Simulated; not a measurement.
A set of 12 reactions (redistribution), with CCSD(T)/CBS values in kJ/mol:

| reaction | ΔE |
| --- | --- |
| `[NH]=[Ta]([NH2])([OH])[OH]` + `[NH2][W](=[O])(=[O])[F]` → `[NH]=[Ta]([NH2])([NH2])[OH]` + `[O]=[W](=[O])([OH])[F]` | 35.4 |
| `C#C[SiH2][CH](F)[AlH2]` + `[SiH3][GeH3]` → `C#C[SiH2][GeH3]` + `F[CH]([AlH2])[SiH3]` | 23.2 |
| `CBP` + `NC[SiH2][AlH2]` → `[AlH2][SiH2]P` + `CBCN` | -14.9 |
| `[F][AlH][SH]` + `[CH3][AlH][S]CF` → `FC[S][AlH][F]` + `[CH3][AlH][SH]` | -19.9 |
| `NC[SiH2]P` + `O[SiH](F)[SiH3]` → `NC[SiH2]O` + `F[SiH]([SiH3])P` | 10.4 |
| `[AlH2][NH][SiH2]Cl` + `OB1CS1` → `O[SiH2][NH][AlH2]` + `ClB1CS1` | 36.7 |
| `CC(F)(F)[SiH2]F` + `[SeH][SeH]` → `F[SiH2][SeH]` + `CC(F)(F)[SeH]` | -48.4 |
| `[CH3][AlH][SiH3]` + `CNB[SiH3]` → `[SiH3]BN[SiH3]` + `[CH3][AlH][CH3]` | -98.5 |
| `[SiH3][Zn][Cl]` + `F[CH2][GaH][SH]` → `[SiH3][CH2][GaH][SH]` + `[F][Zn][Cl]` | -154.4 |
| `N[SiH](O)O` + `CO[SiH2]N[SiH2]O` → `O[SiH2]N[SiH](O)O` + `CO[SiH2]N` | -7.1 |
| `C[Si@@H](O)[Si@H](O)Cl` + `F[Si](F)(Cl)O[SiH3]` → `O[SiH](Cl)O[Si](F)(F)Cl` + `C[SiH](O)[SiH3]` | -30.9 |
| `CB(N)N` + `C[CH2][ZnH]` → `CBN` + `C[CH2][Zn][NH2]` | 58.8 |

Computed with an electronic-structure code on PBE0-D4/def2-TZVP structures; ΔE is electronic, products minus reactants. CCSD(T)/CBS adds triple-zeta CCSD(T) − MP2 to the extrapolated MP2 energy (def2 sets, frozen cores). This one scheme is used for every species. Functionals use def2-TZVPP. B3LYP here is the variant with VWN-RPA as its local correlation; programs differ in this. def2 core potentials past Kr. For Ga, Ge, Se, Ta, W outer-core shells are correlated without core-valence functions, which leaves a few kJ/mol of doubt a bond. Scalar relativity is left out up to krypton. Each species was taken in one conformer, which may not be the lowest. Close contacts that the SMILES don't draw, and that count in the energies: Al···F 1.96 Å in `FC[S][AlH][F]`.

Task: Give the mean, mean absolute and largest difference (level minus CCSD(T)/CBS, kJ/mol) for: r2SCAN-D4, B3LYP-D4, ωB97X-V, B2PLYP, PBE, r2SCAN, PBE0, SCS-MP2/def2-TZVPP, CCSD/def2-TZVPP, CCSD(T)/def2-TZVPP, HF/def2-QZVPP, SCS-MP2/def2-QZVPP, HF/CBS(def2), CCSD/CBS(def2). (An estimate is asked.)

Result: Computed: 
| level | mean | mean absolute | largest |
| --- | --- | --- | --- |
| r2SCAN-D4 | 3.1 | 4.3 | 22.1 |
| B3LYP-D4 | 4.8 | 5.9 | 26.4 |
| ωB97X-V | 3.7 | 4.0 | 18.8 |
| B2PLYP | 2.1 | 3.9 | 16.6 |
| PBE | 7.4 | 8.4 | 41.6 |
| r2SCAN | 3.1 | 4.3 | 23.4 |
| PBE0 | 6.3 | 7.3 | 31.7 |
| SCS-MP2/def2-TZVPP | -1.0 | 2.0 | -5.5 |
| CCSD/def2-TZVPP | 1.2 | 2.1 | 6.2 |
| CCSD(T)/def2-TZVPP | 1.0 | 1.6 | 6.7 |
| HF/def2-QZVPP | 1.9 | 6.7 | -18.1 |
| SCS-MP2/def2-QZVPP | -1.9 | 2.8 | -9.7 |
| HF/CBS(def2) | 1.7 | 6.8 | -18.1 |
| CCSD/CBS(def2) | 0.2 | 1.3 | -3.4 |

The largest T1 diagnostic in the set is 0.023, for `[O]=[W](=[O])([OH])[F]` (customary mark 0.02).

CCSD(T)/CBS is a level of theory with its own doubt, and the functionals carry their triple-zeta basis error, so these figures describe this set and don't rank the functionals.

Wall-clock times of runs on species here (3 to 15 atoms): PBE0-D4/def2-TZVPP single point (48 runs), 0.8 to 6 s each on 2 to 4 threads, plus one NVIDIA H100 GPU for 4 of the runs; r2SCAN-D4/def2-TZVPP single point (48 runs), 1.3 to 18 s each on 2 to 4 threads, plus one NVIDIA H100 GPU for 4 of the runs; wB97X-V/def2-TZVPP single point (48 runs), 2 to 17 s each on 2 to 4 threads, plus one NVIDIA H100 GPU for 4 of the runs; CCSD(T)/def2-QZVPP single point (4 runs), 16 s to 4.3 min each on 2 threads, plus one NVIDIA H100 GPU for 3 of the runs; PBE0-D4/def2-TZVP relaxation (48 runs), 3.3 s to 7.6 min each on 2 to 4 threads, plus one NVIDIA H100 GPU for 5 of the runs; PBE0-D4/def2-TZVP vibrational analysis (36 runs), 14 s to 5 min each on 2 to 4 threads, plus one NVIDIA H100 GPU for one of the runs. They ran on various AMD EPYC, Arm Neoverse and Intel Xeon processors (where recorded). Some hosts and some GPUs were shared, so the times are rough. The program was a development build.
